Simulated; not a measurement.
**Nudged elastic band run: CH$_{10}$O$_{2}$Si$_{3}$**

Input:

```yaml
crystal:
  periodic: [false, false, false]
  atoms:
    - { symbol: C, position_ang: [0.734407, -1.455505, -2.58611] }
    - { symbol: Si, position_ang: [0.950222, -0.460677, -1.01428] }
    - { symbol: O, position_ang: [-0.54608, 0.247845, -0.658346] }
    - { symbol: Si, position_ang: [-0.659452, 1.315748, 0.656734] }
    - { symbol: O, position_ang: [-2.195252, 2.058069, 0.488547] }
    - { symbol: Si, position_ang: [-0.348318, 0.268807, 2.664655] }
    - { symbol: H, position_ang: [0.429839, -0.817091, -3.424582] }
    - { symbol: H, position_ang: [-0.029083, -2.233862, -2.465386] }
    - { symbol: H, position_ang: [1.673582, -1.949405, -2.866196] }
    - { symbol: H, position_ang: [1.381048, -1.333859, 0.064133] }
    - { symbol: H, position_ang: [1.985757, 0.541361, -1.197176] }
    - { symbol: H, position_ang: [0.278521, 2.420245, 0.529367] }
    - { symbol: H, position_ang: [-2.855127, 1.275835, 0.467183] }
    - { symbol: H, position_ang: [1.028903, -0.134732, 2.836982] }
    - { symbol: H, position_ang: [-0.68391, 1.149695, 3.760109] }
    - { symbol: H, position_ang: [-1.167958, -0.915175, 2.788668] }
basis:
  gaussian: { orbitals: STO-3G }
hamiltonian:
  xc: b3lyp
  dispersion: d4
neb:
  order_check: false
  images: 7
  f_tol: 0.03
  max_iterations: 24
  final_atoms:
    - { symbol: C, position_ang: [1.07482227, -1.18105035, -2.58646809] }
    - { symbol: Si, position_ang: [0.19473946, -0.85909452, -0.96642377] }
    - { symbol: O, position_ang: [0.16215522, 0.81938454, -0.72907252] }
    - { symbol: Si, position_ang: [-0.6547076, 1.45270829, 0.61735659] }
    - { symbol: O, position_ang: [-2.35357556, 1.26117874, 0.43715759] }
    - { symbol: Si, position_ang: [0.12338904, 0.64476635, 2.60883578] }
    - { symbol: H, position_ang: [2.09571779, -0.78000949, -2.57256112] }
    - { symbol: H, position_ang: [0.54537473, -0.71605882, -3.4271662] }
    - { symbol: H, position_ang: [1.14081625, -2.25797256, -2.78706983] }
    - { symbol: H, position_ang: [-1.1432224, -1.42459381, -1.01042662] }
    - { symbol: H, position_ang: [0.89399619, -1.51980647, 0.12268202] }
    - { symbol: H, position_ang: [-0.46178485, 2.88444514, 0.52231274] }
    - { symbol: H, position_ang: [-2.53459899, 0.26896055, 0.61263388] }
    - { symbol: H, position_ang: [1.56274272, 0.51482923, 2.60378169] }
    - { symbol: H, position_ang: [-0.23770578, 1.52699178, 3.69471512] }
    - { symbol: H, position_ang: [-0.43105948, -0.65737958, 2.90401476] }
  initial_path:
    images:
      - { positions_ang: [[0.734407, -1.455505, -2.58611], [0.950222, -0.460677, -1.01428], [-0.54608, 0.247845, -0.658346], [-0.659452, 1.315748, 0.656734], [-2.195252, 2.058069, 0.488547], [-0.348318, 0.268807, 2.664655], [0.429839, -0.817091, -3.424582], [-0.029083, -2.233862, -2.465386], [1.673582, -1.949405, -2.866196], [1.381048, -1.333859, 0.064133], [1.985757, 0.541361, -1.197176], [0.278521, 2.420245, 0.529367], [-2.855127, 1.275835, 0.467183], [1.028903, -0.134732, 2.836982], [-0.68391, 1.149695, 3.760109], [-1.167958, -0.915175, 2.788668]] }
      - { positions_ang: [[0.75957809, -1.41807255, -2.6060485], [0.86710944, -0.55300295, -0.98434419], [-0.48800145, 0.32349587, -0.65940108], [-0.67620997, 1.351143, 0.65587089], [-2.25971367, 1.89715171, 0.52378611], [-0.25225784, 0.34074853, 2.66314682], [0.65720931, -0.72297422, -3.36924814], [-0.04787308, -2.03091311, -2.6345107], [1.60951433, -1.9959109, -2.84146678], [1.02458042, -1.4906402, 0.00593143], [1.97201664, 0.25063074, -0.96080823], [0.12805759, 2.52589392, 0.52921546], [-2.86845983, 1.16538934, 0.34698613], [1.14765567, 0.03962255, 2.79365042], [-0.61871484, 1.19029897, 3.77961705], [-0.97739182, -0.89556171, 2.80192532]] }
      - { positions_ang: [[0.78474918, -1.3806401, -2.62598701], [0.78399689, -0.6453289, -0.95440838], [-0.42992289, 0.39914674, -0.66045617], [-0.69296794, 1.386538, 0.65500777], [-2.32417535, 1.73623442, 0.55902521], [-0.15619768, 0.41269006, 2.66163864], [0.88457962, -0.62885745, -3.31391429], [-0.06666316, -1.82796422, -2.80363539], [1.54544667, -2.0424168, -2.81673756], [0.66811284, -1.64742141, -0.05227013], [1.95827628, -0.04009952, -0.72444046], [-0.02240581, 2.63154285, 0.52906393], [-2.88179267, 1.05494369, 0.22678926], [1.26640835, 0.21397711, 2.75031884], [-0.55351967, 1.23090294, 3.79912509], [-0.78682564, -0.87594842, 2.81518263]] }
      - { positions_ang: [[0.80992027, -1.34320765, -2.64592551], [0.70088433, -0.73765485, -0.92447258], [-0.37184434, 0.47479762, -0.66151125], [-0.70972592, 1.421933, 0.65414466], [-2.38863702, 1.57531714, 0.59426432], [-0.06013752, 0.48463159, 2.66013047], [1.11194993, -0.53474067, -3.25858043], [-0.08545324, -1.62501533, -2.97276009], [1.481379, -2.0889227, -2.79200835], [0.31164526, -1.80420261, -0.1104717], [1.94453593, -0.33082978, -0.48807269], [-0.17286922, 2.73719177, 0.52891239], [-2.8951255, 0.94449803, 0.1065924], [1.38516102, 0.38833166, 2.70698726], [-0.48832451, 1.27150691, 3.81863314], [-0.59625947, -0.85633514, 2.82843995]] }
      - { positions_ang: [[0.83509137, -1.3057752, -2.66586401], [0.61777177, -0.8299808, -0.89453677], [-0.31376579, 0.55044849, -0.66256633], [-0.72648389, 1.457328, 0.65328155], [-2.4530987, 1.41439985, 0.62950343], [0.03592264, 0.55657312, 2.65862229], [1.33932024, -0.44062389, -3.20324657], [-0.10424332, -1.42206644, -3.14188478], [1.41731134, -2.1354286, -2.76727913], [-0.04482232, -1.96098381, -0.16867326], [1.93079557, -0.62156004, -0.25170492], [-0.32333263, 2.8428407, 0.52876085], [-2.90845834, 0.83405238, -0.01360447], [1.50391369, 0.56268622, 2.66365569], [-0.42312935, 1.31211088, 3.83814118], [-0.40569329, -0.83672185, 2.84169727]] }
      - { positions_ang: [[0.89502409, -1.27459399, -2.64601503], [0.51201369, -0.83725923, -0.91250852], [-0.19478553, 0.6176825, -0.67919288], [-0.70853982, 1.45617307, 0.64430031], [-2.42821791, 1.37609457, 0.58141697], [0.05778924, 0.57862143, 2.64617566], [1.52841963, -0.52547029, -3.04557521], [0.05816119, -1.24556453, -3.21320514], [1.34818756, -2.16606459, -2.7722268], [-0.31942234, -1.82688631, -0.3791116], [1.67159572, -0.84612164, -0.15810819], [-0.35794568, 2.85324181, 0.52714882], [-2.8149935, 0.69277942, 0.14295511], [1.51862095, 0.55072197, 2.64868719], [-0.37677346, 1.3658311, 3.80228466], [-0.41203484, -0.79188628, 2.85727664]] }
      - { positions_ang: [[0.95495682, -1.24341278, -2.62616605], [0.40625562, -0.84453766, -0.93048027], [-0.07580528, 0.68491651, -0.69581943], [-0.69059574, 1.45501815, 0.63531907], [-2.40333713, 1.33778929, 0.53333051], [0.07965584, 0.60066973, 2.63372904], [1.71751901, -0.61031669, -2.88790385], [0.2205657, -1.06906263, -3.28452549], [1.27906379, -2.19670058, -2.77717448], [-0.59402236, -1.69278881, -0.58954994], [1.41239588, -1.07068325, -0.06451145], [-0.39255874, 2.86364292, 0.5255368], [-2.72152867, 0.55150647, 0.2995147], [1.53332821, 0.53875772, 2.63371869], [-0.33041756, 1.41955133, 3.76642815], [-0.41837638, -0.74705071, 2.87285601]] }
      - { positions_ang: [[1.01488954, -1.21223156, -2.60631707], [0.30049754, -0.85181609, -0.94845202], [0.04317497, 0.75215053, -0.71244598], [-0.67265167, 1.45386322, 0.62633783], [-2.37845634, 1.29948401, 0.48524405], [0.10152244, 0.62271804, 2.62128241], [1.9066184, -0.69516309, -2.73023249], [0.38297021, -0.89256072, -3.35584585], [1.20994002, -2.22733657, -2.78212215], [-0.86862238, -1.55869131, -0.79998828], [1.15319604, -1.29524486, 0.02908528], [-0.4271718, 2.87404403, 0.52392477], [-2.62806383, 0.41023351, 0.45607429], [1.54803546, 0.52679347, 2.61875019], [-0.28406167, 1.47327155, 3.73057163], [-0.42471793, -0.70221515, 2.88843538]] }
      - { positions_ang: [[1.07482227, -1.18105035, -2.58646809], [0.19473946, -0.85909452, -0.96642377], [0.16215522, 0.81938454, -0.72907252], [-0.6547076, 1.45270829, 0.61735659], [-2.35357556, 1.26117874, 0.43715759], [0.12338904, 0.64476635, 2.60883578], [2.09571779, -0.78000949, -2.57256112], [0.54537473, -0.71605882, -3.4271662], [1.14081625, -2.25797256, -2.78706983], [-1.1432224, -1.42459381, -1.01042662], [0.89399619, -1.51980647, 0.12268202], [-0.46178485, 2.88444514, 0.52231274], [-2.53459899, 0.26896055, 0.61263388], [1.56274272, 0.51482923, 2.60378169], [-0.23770578, 1.52699178, 3.69471512], [-0.43105948, -0.65737958, 2.90401476]] }
```

Launched with:

```bash
$ dft run input.yaml --threads 1 --pin off --max-ram 2048MiB --backend cpu --events-out ev --progress --plain --runs-dir out
```

Output, in part (warnings, iteration lines, the closing report on the highest movable image, with atoms numbered from 0):

```
NEB end point (image 0): max|allowed force component| = 8.152e-3 eV/Å (the criterion of neb.relax_end_points is 1.000e-2)
NEB end point (image 8): max|allowed force component| = 4.524e-3 eV/Å (the criterion of neb.relax_end_points is 1.000e-2)
NEB iter   1: max|band force component| = 1.027e1 eV/Å  barrier→ = 1.7518 eV  barrier← = 1.7737 eV  Δτ_max = 0.1678 Å  (200 SCF iters)
NEB iter   2: max|band force component| = 1.327e0 eV/Å  barrier→ = 0.2359 eV  barrier← = 0.2578 eV  Δτ_max = 0.2000 Å  (173 SCF iters)
NEB iter   3: max|band force component| = 8.949e-1 eV/Å  barrier→ = 0.1927 eV  barrier← = 0.2147 eV  Δτ_max = 0.0941 Å  (170 SCF iters)
NEB iter   4: max|band force component| = 3.506e-1 eV/Å  barrier→ = 0.0984 eV  barrier← = 0.1204 eV  CI = image 4  Δτ_max = 0.0967 Å  (174 SCF iters)
NEB iter   5: max|band force component| = 1.996e-1 eV/Å  barrier→ = 0.0830 eV  barrier← = 0.1050 eV  CI = image 4  Δτ_max = 0.1551 Å  (177 SCF iters)
NEB iter   6: max|band force component| = 1.880e-1 eV/Å  barrier→ = 0.0693 eV  barrier← = 0.0912 eV  CI = image 4  Δτ_max = 0.1041 Å  (177 SCF iters)
NEB iter   7: max|band force component| = 1.209e-1 eV/Å  barrier→ = 0.0603 eV  barrier← = 0.0822 eV  CI = image 4  Δτ_max = 0.2000 Å  (173 SCF iters)
NEB iter   8: max|band force component| = 9.333e-2 eV/Å  barrier→ = 0.0474 eV  barrier← = 0.0693 eV  CI = image 4  Δτ_max = 0.1546 Å  (173 SCF iters)
NEB iter   9: max|band force component| = 5.370e-2 eV/Å  barrier→ = 0.0456 eV  barrier← = 0.0675 eV  CI = image 4  Δτ_max = 0.0800 Å  (165 SCF iters)
NEB iter  10: max|band force component| = 1.946e-1 eV/Å  barrier→ = 0.0450 eV  barrier← = 0.0669 eV  CI = image 4  Δτ_max = 0.0402 Å  (160 SCF iters)
NEB iter  11: max|band force component| = 9.004e-2 eV/Å  barrier→ = 0.0440 eV  barrier← = 0.0659 eV  CI = image 4  Δτ_max = 0.0549 Å  (172 SCF iters)
NEB iter  12: max|band force component| = 3.090e-2 eV/Å  barrier→ = 0.0436 eV  barrier← = 0.0656 eV  CI = image 4  Δτ_max = 0.0308 Å  (157 SCF iters)
NEB iter  13: max|band force component| = 2.219e-2 eV/Å  barrier→ = 0.0429 eV  barrier← = 0.0649 eV  CI = image 4  Δτ_max = 0.0000 Å  (325 SCF iters)
Total energy: -28586.04822329 eV, -1050.5178958865 hartree
Atom 0 at     0.843742    -1.273896    -2.628609 Å, force     0.003441     0.001491     0.000328 eV/Å
Atom 1 at     0.674876    -0.740146    -0.841852 Å, force    -0.004354    -0.002554     0.003096 eV/Å
Atom 2 at    -0.324297     0.620408    -0.820726 Å, force     0.004225     0.004717    -0.009592 eV/Å
Atom 3 at    -0.754131     1.433465     0.600761 Å, force     0.012287    -0.004978     0.005181 eV/Å
Atom 4 at    -2.455398     1.652428     0.536183 Å, force     0.000052    -0.003768     0.000335 eV/Å
Atom 5 at    -0.036886     0.468308     2.546374 Å, force    -0.006668     0.001029     0.000223 eV/Å
Atom 6 at     1.310021    -0.489124    -3.236879 Å, force    -0.001860    -0.001272    -0.001479 eV/Å
Atom 7 at    -0.133103    -1.502795    -3.072002 Å, force    -0.001400    -0.001050     0.000265 eV/Å
Atom 8 at     1.466871    -2.173766    -2.708865 Å, force    -0.000717     0.001961     0.000705 eV/Å
Atom 9 at     0.105290    -1.821724    -0.055993 Å, force     0.002254     0.003205     0.003681 eV/Å
Atom 10 at     1.985693    -0.452616    -0.286160 Å, force     0.000474     0.001358    -0.002453 eV/Å
Atom 11 at    -0.250529     2.792651     0.515175 Å, force    -0.005193    -0.001283     0.001054 eV/Å
Atom 12 at    -2.838476     0.703215     0.511453 Å, force    -0.002714     0.000405    -0.000260 eV/Å
Atom 13 at     1.404239     0.361638     2.579083 Å, force     0.000093    -0.003636    -0.001671 eV/Å
Atom 14 at    -0.446484     1.260901     3.682876 Å, force     0.003385     0.000792     0.000937 eV/Å
Atom 15 at    -0.574330    -0.861649     2.723483 Å, force    -0.003304     0.003582    -0.000349 eV/Å
Dipole moment:     0.127578    -0.296319     0.068810 e Å
```

It converged. A vibrational analysis at the climbing image gives one clearly imaginary mode, 61i cm⁻¹: a first-order saddle point. Limits of this set-up: minimal basis.

Final band (atoms are numbered from 1 in the order of the input):

```
image  path coordinate (Å)  energy (kcal/mol)  dihedral Si2–O3–Si4–Si6 (°)
    0                 0.00                0.0                          -67
    1                 0.74                0.1                          -56
    2                 1.48                0.3                          -44
    3                 2.22                0.7                          -27
    4                 2.96                1.0                           -5
    5                 3.75                0.6                           21
    6                 4.54                0.0                           41
    7                 5.34               -0.4                           52
    8                 6.13               -0.5                           58
```

Run time: 11 min on 1 thread of Intel(R) Xeon(R) Platinum 8259CL CPU @ 2.50GHz (Skylake/Cascade Lake), with other jobs on the host, peak memory 0.17 GiB.
